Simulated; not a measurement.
Ionisation ladder of bismuth, from Bi XLV to Bi L. Each ion is in the ground configuration listed by NIST, and IE = E(next ion) - E(this ion). Method: scalar-relativistic Kohn-Sham, PBE, spin-polarised, spherical densities, finite nucleus; open shells are filled with parallel spins first (spin-orbit coupling, left out, can overturn this in heavy ions); Fermi nuclear charge, rms radius 5.5211 fm; computed with a radial shooting solver on a logarithmic mesh with Libxc functionals.

species        configuration  E (hartree)  IE, Delta-SCF (eV)  -e(HOMO) (eV)     HOMO  <r> HOMO (bohr)  IE, NIST (eV)    kind  error (eV)
Bi XLV              [Kr] 4d3  -20238.9417              2241.8         2211.4    4d up            0.355           2253  theory       -11.2
Bi XLVI             [Kr] 4d2  -20156.5553              2305.5         2274.9    4d up            0.353           2321  theory       -15.5
Bi XLVII            [Kr] 4d1  -20071.8302              2369.4         2338.7    4d up            0.351           2385  theory       -15.6
Bi XLVIII               [Kr]  -19984.7576              2692.3         2662.6       4p            0.352           2641  theory       +51.3
Bi XLIX    [Ar] 3d10 4s2 4p5  -19885.8175              2755.0         2725.5  4p down            0.350           2703  theory       +52.0
Bi L       [Ar] 3d10 4s2 4p4  -19784.5715              2817.1         2788.0  4p down            0.349           2771  theory       +46.1

Reference values: NIST Atomic Spectra Database (exp. = measured, semi-emp. = semi-empirical, theory = theoretical value adopted there). The ionisation energy per charge of the ion left behind rises most, in proportion, at Bi XLVIII ([Kr]), from 50.412 to 56.090 eV. Open shells are spherical and high-spin; term and fine-structure splittings are not resolved. Spin-orbit splitting is averaged out at the scalar-relativistic level.

Timing: 7 timed runs behind this took 0.1 to 1.9 s of wall time each (median 0.11 s), on one thread (processor not recorded).
